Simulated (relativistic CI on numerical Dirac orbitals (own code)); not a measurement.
**Ts: what numerical and physical settings do to a radial Dirac CI calculation**

Reference input:

```
atom Ts  Z=117  charge=0  electrons=117
nucleus A=294  rms_radius_fm=6.1289
hamiltonian dirac-coulomb  breit=on  qed=on  c_scale=1
orbitals kli  potential=per-configuration
slater_scale 1
correlation none
mixing on
grid step=0.0125 r_max=393.8
scf mixing=0.4 start=green max_iterations=150 tolerance=2e-08 node_fill=0.05
configurations
  [Rn] 5f14 6d10 7s2 7p5
  [Rn] 5f14 6d10 7s2 7p4 7d
  [Rn] 5f14 6d10 7s2 7p4 8s
  [Rn] 5f14 6d10 7s2 7p4 8p
  [Rn] 5f14 6d10 7s2 7p4 8d
end
```

Computed lowest total energy -53330.34329 Ha, first excitation 21243.8 cm⁻¹, 70 SCF steps. Runs with settings changed; * marks those that are bad on purpose:

| Changed | Outcome | Lowest level | ΔE (Ha) | First excitation (cm⁻¹) | SCF steps | Message |
| --- | --- | --- | --- | --- | --- | --- |
| end of the grid at 275.66 bohr | converged | 7p5 2P°_3/2 | 7.28e-12 | 21243.8 | 70 |  |
| SCF tolerance 1e-06 | converged | 7p5 2P°_3/2 | 2.12e-08 | 21243.7 | 55 |  |
| Slater scale 0.5 | converged | 7p5 2P°_3/2 | -0.000565 | 23051.6 | 70 |  |
| SCF tolerance 1e-14 * | not converged |  |  |  | 57 | SCF of 1s2 2s2 2p6 3s2 3p6 3d10 4s2 4p6 4d10 4f14 5s2 5p6 5d10 5f14 6s2 6p6 6d10 7s2 7p5 did not converge |
| Slater scale 0 * | converged | 7p5 2P°_3/2 | -0.00113 | 24596.0 | 70 |  |

With so few configurations and no correlation, terms lie too far apart (by 10 to 50 % near neutrality), their order can be wrong, and levels of other configurations are missing.
